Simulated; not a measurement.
All-electron atom: Re XI in [Kr] 4d10 4f14 5s2 5p3 (the NIST ground configuration).

All-electron calculation, scalar-relativistic Kohn-Sham, PBE, spin-polarised, spherical densities, finite nucleus; open shells are filled with parallel spins first (spin-orbit coupling, left out, can overturn this in heavy ions); Fermi nuclear charge, rms radius 5.3698 fm. Program: a radial shooting solver on a logarithmic mesh with Libxc functionals.

Energy parts (Ry):
| part | energy |
|---|---|
| total | -33320.6378 |
| kinetic | 36813.1818 |
| electron-nucleus | -81673.9158 |
| Hartree | 12189.7684 |
| exchange-correlation | -649.6723 |

Orbitals (lengths in bohr, moments of r in powers of bohr):
orbital  occ.  eigenvalue (Ry)      <r^2>  <1/r>
1s up       1        -5277.723  0.0004480  88.72
1s down     1        -5277.694  0.0004480  88.72
2s up       1        -925.3350   0.006876  20.76
2s down     1        -925.3201   0.006876  20.76
2p up       3        -809.3284   0.005707  18.75
2p down     3        -809.3041   0.005707  18.75
3s up       1        -223.5560    0.04455  7.693
3s down     1        -223.5396    0.04455  7.693
3p up       3        -189.3287    0.04537  7.088
3p down     3        -189.3094    0.04537  7.088
3d up       5        -150.4879    0.03761  6.693
3d down     5        -150.4684    0.03761  6.693
4s up       1        -56.22507     0.2190  3.275
4s down     1        -56.19053     0.2188  3.275
4p up       3        -44.99085     0.2493  2.973
4p down     3        -44.95307     0.2489  2.974
4d up       5        -30.87491     0.2880  2.651
4d down     5        -30.82585     0.2867  2.655
5s up       1        -17.81192      1.071  1.371
5s down     1        -17.49780      1.067  1.378
4f up       7        -15.14319     0.3850  2.200
4f down     7        -15.05823     0.3770  2.214
5p up       3        -14.65060      1.320  1.215
5p down     0        -14.32113      1.325  1.216

The highest occupied level is 5p up at -199.33 eV. Spin moment in Bohr magnetons: 3. The electron density at the nucleus is 1.649e+06 e/bohr^3 (large components only). For comparison, the ionisation energy in NIST's Atomic Spectra Database is 208 eV (theoretical). In exact Kohn-Sham theory the highest level is minus the ionisation energy, but local and semilocal functionals leave it too shallow, through self-interaction and a potential that decays too fast; potentials with the right tail come closer. Summed over all electrons, <r^2> = 17.02 bohr^2, which gives a Langevin (diamagnetic) susceptibility term of -13.5 x 10^-6 cm^3/mol. The density falls to 0.001 e/bohr^3 at r = 2.26 bohr. The spin density at the nucleus is -17.23 e/bohr^3 (1s -5.35, 2s 1.46, 3s 2.38, 4s 0.99, 5s -16.71).

Timing: the run behind this needed 0.24 s of wall time on one thread (processor not recorded).
